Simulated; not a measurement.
A set of 12 reactions (group exchange), with CCSD(T)/CBS values in kJ/mol:

| reaction | ΔE |
| --- | --- |
| `[F][AlH2]` + `OBCCl` → `O[B]([AlH2])CCl` + H–F | 219.1 |
| `CS[SiH2][SeH]` + `CC(O)F` → `CC(O)(F)[SeH]` + `CS[SiH3]` | 113.3 |
| `[F][AlH2]` + `C/C=C(\O)C=O` → `O=[CH][AlH][F]` + `C/C=C/O` | 23.2 |
| `[AlH2][CH2]C[TeH]` + `C1=NC1` → `[TeH]C1=NC1` + `C[CH2][AlH2]` | -17.2 |
| `[NH2][AlH][SeH]` + `[CH3][InH][Cl]` → `[CH3][In]([Cl])[SeH]` + `[NH2][AlH2]` | 4.1 |
| `[SeH][SnH2][SeH]` + `[CH3][SnH3]` → `[CH3][SnH2][SeH]` + `[SeH][SnH3]` | -1.5 |
| `BCCCl` + GeH₄ → `B[CH2][GeH3]` + `CCl` | -44.3 |
| `N[Si](O)(Cl)Cl` + `C=C` → `C=C[Si](O)(Cl)Cl` + NH₃ | 54.5 |
| `F[SiH2][InH2]` + `BC` → `C[BH][InH2]` + `F[SiH3]` | 26.0 |
| `F[SiH]([SiH3])P` + CH₄ → `C[SiH](F)[SiH3]` + PH₃ | 23.5 |
| `C=[CH][SnH]([CH3])[F]` + `F[SiH3]` → `[CH3][SnH]([F])[SiH2]F` + `C=C` | -21.6 |
| `[CH3][AlH][SiH2]S[SiH3]` + `[AlH3]` → `[CH3][AlH][SiH2][AlH2]` + `[SiH3]S` | 57.5 |

Gas-phase electronic energies from the program, PBE0-D4/def2-TZVP geometries. CBS: MP2 limit from def2 TZ/QZ plus the TZ coupled-cluster correction, frozen cores. This one scheme is used for every species. Double bonds are as drawn, so ΔE can hold a change between cis and trans. DFT in def2-TZVPP. B3LYP here is the variant with VWN-RPA as its local correlation; programs differ in this. Elements past krypton have def2 core potentials. For Ge, In, Se, Sn, Te outer-core shells are correlated without core-valence functions, which leaves a few kJ/mol of doubt a bond. Scalar relativity is left out up to krypton. Each species was taken in one conformer, which may not be the lowest. Close contacts that the SMILES don't draw, and that count in the energies: Cl···Al 2.60 Å in `O[B]([AlH2])CCl`; H···Al 1.98 Å in `[CH3][AlH][SiH2]S[SiH3]`.

Give the mean, mean absolute and largest difference (level minus CCSD(T)/CBS, kJ/mol) for: PBE-D4, PBE0-D4, ωB97X-V, ωB97M-V, B2PLYP, r2SCAN, PBE0, B3LYP, MP2/def2-TZVPP, CCSD/def2-TZVPP, CCSD(T)/def2-TZVPP, MP2/def2-QZVPP, SCS-MP2/def2-QZVPP, CCSD/CBS(def2). (Estimate.)

Computed: 
| level | mean | mean absolute | largest |
| --- | --- | --- | --- |
| PBE-D4 | -3.0 | 8.0 | -17.7 |
| PBE0-D4 | -1.1 | 6.0 | -14.8 |
| ωB97X-V | 0.2 | 3.4 | 7.3 |
| ωB97M-V | 0.8 | 3.3 | 7.0 |
| B2PLYP | -0.2 | 4.2 | 14.8 |
| r2SCAN | -0.1 | 5.5 | 13.1 |
| PBE0 | -1.9 | 5.9 | -14.7 |
| B3LYP | -1.5 | 6.6 | -19.7 |
| MP2/def2-TZVPP | 1.2 | 4.0 | 9.0 |
| CCSD/def2-TZVPP | -0.7 | 3.1 | -8.5 |
| CCSD(T)/def2-TZVPP | -0.9 | 2.4 | -5.4 |
| MP2/def2-QZVPP | 1.9 | 3.8 | 11.6 |
| SCS-MP2/def2-QZVPP | 1.4 | 3.2 | 13.0 |
| CCSD/CBS(def2) | 0.2 | 2.2 | 4.9 |

The largest T1 diagnostic in the set is 0.015, for `O=[CH][AlH][F]` (customary mark 0.02).

CCSD(T)/CBS is a level of theory with its own doubt, and the functionals carry their triple-zeta basis error, so these figures describe this set and don't rank the functionals.

Wall times of runs on species here (2 to 14 atoms): PBE-D4/def2-TZVPP single point (45 runs), 0.2 to 11 s each on 2 to 4 threads, plus one NVIDIA H100 GPU for one of the runs; wB97X-V/def2-TZVPP single point (45 runs), 0.4 to 18 s each on 2 to 4 threads, plus one NVIDIA H100 GPU for one of the runs; MP2/def2-QZVPP single point (32 runs), 3.1 to 53 s each on 2 to 4 threads, plus one NVIDIA H100 GPU for 2 of the runs; PBE0-D4/def2-TZVP vibrational analysis (38 runs), 1.2 s to 3.9 min each on 2 to 4 threads, plus one NVIDIA H100 GPU for one of the runs. They ran on various AMD EPYC, Arm Neoverse and Intel Xeon processors (where recorded). Some hosts and some GPUs were shared with other jobs. The program was a development build.
